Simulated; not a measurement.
Candidate structures and what became of them. ZrCl2(OH), drawn as [OH][Zr]([Cl])[Cl]. Multiplicity 2 throughout.

Start A:

```xyz
5

Zr    -0.2259     0.2449    -0.2279
Cl    -2.0742    -1.0407    -0.3777
Cl    -0.5773     2.0817    -1.4997
O      1.2013    -0.3352     0.7711
H      1.6761    -0.9507     1.3342
```
Charge 0, spin multiplicity 2.

Method: B3LYP (VWN5)/def2-TZVP with def2 ECPs, unrestricted as run.

```tsv
	start	first stationary point	final structure	point group; torsions Cl2-Zr1-O4-H5 (°)	ΔE (kcal/mol)
A	reference geometry (rough xTB geometry)	minimum	same bonds	C2v; -15	0.0
B	torsions set: Cl2-Zr1-O4-H5 = 120 deg	minimum	same bonds	C2v; 148	0.0
C	torsions set: Cl2-Zr1-O4-H5 = 0 deg	minimum	same bonds	C2v; -74	0.0
D	torsions set: Cl2-Zr1-O4-H5 = 60 deg	minimum	same bonds	C2v; 171	0.0
E	torsions set: Cl2-Zr1-O4-H5 = 180 deg	minimum	same bonds	C2v; -170	0.0
F	flat 2D drawing taken as the geometry	minimum	same bonds	C2v; -180	0.0
G	torsions set: Cl2-Zr1-O4-H5 = -60 deg	minimum	same bonds	C2v; 179	0.0
```

All seven starts end in the same planar C2v structure, in which Zr–O–H is linear. The final Cl–Zr–O–H torsion is therefore undefined: the listed values come from tiny leftover bends and do not mark different conformers. ΔE is the electronic energy of the final structure above the lowest one found. Bonds are judged by distance (1.2 times the sum of covalent radii, 1.32 for bridging hydrogen, 1.5 where pieces are held stiffly; atoms across a flat four-ring of two O, N, S or halogen bridges, and doubly bridged s-block atoms, are not joined). These are local relaxations, not a global search.
Spin–orbit coupling is left out, which matters for heavy atoms. The multiplicity was held at 2; other spin states were not compared, and one may lie lower.
